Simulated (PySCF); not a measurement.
All of these have the formula C5H8O2Si. Theory: PySCF 2.14.0, density-fitted response routines, TDDFT CAM-B3LYP/def2-SVPD, vertical, gas phase, core orbitals frozen in the response. Geometries: GFN2-xTB; one conformer of each isolated species. Triplets are in the Tamm–Dancoff approximation.

A. `CC#CCC(=O)O[SiH3]`
B. `CC#CC(=O)CO[SiH3]`
C. `C#CC(=O)O[SiH](C)C`

Lowest singlet levels (six at most, fewer where fewer were computed) with oscillator strengths:

1. 252 nm (f 0.000); 213 nm (f 0.000); 201 nm (f 0.090); 175 nm (f 0.080); 174 nm (f 0.000); 169 nm (f 0.006); T1 4.51 eV
2. 216 nm (f 0.013); 196 nm (f 0.001); 184 nm (f 0.019); 180 nm (f 0.001); 178 nm (f 0.004); 177 nm (f 0.004); T1 5.17 eV
3. 305 nm (f 0.000); 261 nm (f 0.000); 218 nm (f 0.151); 192 nm (f 0.014); 177 nm (f 0.001); 173 nm (f 0.003); T1 3.56 eV

Question: Match each spectrum to its molecule.

Answer: 1 = C, 2 = A, 3 = B.
- A: S1 at 5.74 eV, HOMO-2→LUMO+1 (42%), HOMO→LUMO+1 (42%); Löwdin shares by element: HOMO carbon 70% or more, oxygen 11% or more (atoms not listed hold the other 19%); LUMO silicon 27%, oxygen 9% or more, carbon 9% or more, hydrogen 8% or more (atoms not listed hold the other 46%); HOMO -8.80 and LUMO 0.86 eV.
- B: S1 at 4.07 eV, HOMO→LUMO (86%), HOMO-2→LUMO (8%); Löwdin shares by element: HOMO oxygen 47% or more, carbon 35% or more (atoms not listed hold the other 18%); LUMO carbon 58% or more, oxygen 25% or more (atoms not listed hold the other 17%); HOMO -9.12 and LUMO -0.52 eV.
- C: S1 at 4.93 eV, HOMO→LUMO (94%); Löwdin shares by element: HOMO oxygen 48%, carbon 43% or more; LUMO carbon 62% or more, oxygen 21% or more (atoms not listed hold the other 17%); HOMO -9.70 and LUMO -0.33 eV; point group Cs, 3 of its 6 listed states under f = 0.0005.

Timing: 3 timed runs behind this (TDDFT CAM-B3LYP/def2-SVPD; inputs of 16 atoms) needed 81 s to 2.6 min of wall time each, on one thread of various Arm Neoverse and Intel Xeon processors. The hosts were shared with other jobs, which can slow a run.
